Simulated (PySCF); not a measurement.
Intended: C5H9O2 (SMILES CC(=[OH+])C=C(C)O), charge +1, singlet, at a GFN2-xTB geometry, HF/3-21G (PySCF).

Here is a job for PySCF.
```python
from pyscf import gto, scf

mol = gto.M(
    atom='''
C    -2.48553592    0.48909195    0.71341583
C    -1.22323691    0.15553164    0.01904527
O    -1.25536073   -0.16408523   -1.24201655
C    -0.00559831    0.17735760    0.69281024
C     1.22217629   -0.12344282    0.11028633
C     2.47256752   -0.07506497    0.89831110
O     1.27456341   -0.44971797   -1.14834985
H    -2.32769863    0.74201702    1.75626026
H    -3.17634971   -0.35487903    0.65755391
H    -2.97374805    1.33074930    0.21759676
H    -2.14528276   -0.15517639   -1.63306037
H    -0.01394516    0.44488625    1.73503409
H     3,14866694    0.67142209    0.47551487
H     2.29381265    0.16938546    1.93981243
H     2.98862140   -1.03573483    0.84440969
H     2.17006599   -0.64308475   -1.47340301
''',
    basis='3-21g',
    charge=1,
    verbose=4,
)

mf = scf.RHF(mol)
mf.kernel()
mf.analyze()
```

It wrote (shortened):

```
MO #15  energy= -0.823735723618584 occ= 2
MO #16  energy= -0.805350264491862 occ= 2
MO #17  energy= -0.754276785799937 occ= 2
MO #18  energy= -0.744569885465711 occ= 2
MO #19  energy= -0.699343416170059 occ= 2
MO #20  energy= -0.694016779094145 occ= 2
MO #21  energy= -0.675814259104297 occ= 2
MO #22  energy= -0.655439806504012 occ= 2
MO #23  energy= -0.649347120640048 occ= 2
MO #24  energy= -0.629333118262717 occ= 2
MO #25  energy= -0.584655181006377 occ= 2
MO #26  energy= -0.476852421682146 occ= 2
MO #27  energy= -0.32880271553258  occ= 2
MO #28  energy= -0.311010890453499 occ= 0
MO #29  energy= -0.0023483456190303 occ= 0
MO #30  energy= 0.123645943624413  occ= 0
MO #31  energy= 0.166414485690192  occ= 0
MO #32  energy= 0.167828601014613  occ= 0
MO #33  energy= 0.200645214328858  occ= 0
MO #34  energy= 0.212813181144198  occ= 0
MO #35  energy= 0.237391925703594  occ= 0
 ** Mulliken pop on meta-lowdin orthogonal AOs  **
 ** Mulliken pop  **
 ** Mulliken atomic charges  **
charge of    0C =     -0.29742
charge of    1C =      0.53226
charge of    2O =     -0.29109
charge of    3C =      0.00380
charge of    4C =      0.42275
charge of    5C =      0.52515
charge of    6O =     -0.36631
charge of    7H =      0.13301
charge of    8H =      0.14031
charge of    9H =      0.13838
charge of   10H =      0.34334
charge of   11H =      0.13216
charge of   12H =     -1.00000
charge of   13H =      0.11686
charge of   14H =      0.12470
charge of   15H =      0.34209

WARN: System has nonzero charge 1; the dipole moment is origin-dependent.
Location of origin: [0. 0. 0.]

Dipole moment(X, Y, Z, Debye): -7.87400, -71407772.96376,  0.82380
```

Q: What went wrong, and how is it mended?

A: A coordinate of atom 13 has a decimal comma. The run doesn't converge: `SCF not converged.`. Mend: use a decimal point.
```diff
-H     3,14866694    0.67142209    0.47551487
+H     3.14866694    0.67142209    0.47551487
```
The mended run converges to -342.15338 Eh.
